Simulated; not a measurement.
Isomers of C4H9Cl3Ge (singlet), relaxed with PBE0-D4/def2-SVP; total energies from the program at B2PLYP/def2-TZVP.

```csv
isomer,description,energy (Eh)
A,Ge(tBu)Cl3 (C4H9Cl3Ge),-3614.78311
B,GeCl3(nBu) (C4H9Cl3Ge),-3614.78124
```

Correlated methods freeze 28 core orbitals; core or outer-core shells of Ge are correlated, in sets that lack core-valence functions.

Problem. Work out the relative energies (1 Eh = 2625.5 kJ/mol) and the Boltzmann populations at 500 K from electronic energies alone (R = 8.314 J/mol/K).

Solution. ΔE: A 0.0, B 4.9 kJ/mol. RT = 4.16 kJ/mol. Factors exp(−ΔE/RT): A 1, B 0.308; sum 1.308. Populations: A 76.5 %, B 23.5 %. Zero-point energy, vibrational entropy and symmetry numbers are left out and can shift these; an error of 4 kJ/mol changes a ratio by a factor of 2.6. Over the other density-functional and correlated levels in def2 sets, the gap between A and B ranges from 9 to 20 kJ/mol.

Cost: of two timed runs behind this (inputs of 17 atoms), the shorter took 22 s of wall time and the longer 24 s, on 4 threads of Arm Neoverse V1. The hosts were shared with other jobs. The program was a development build.
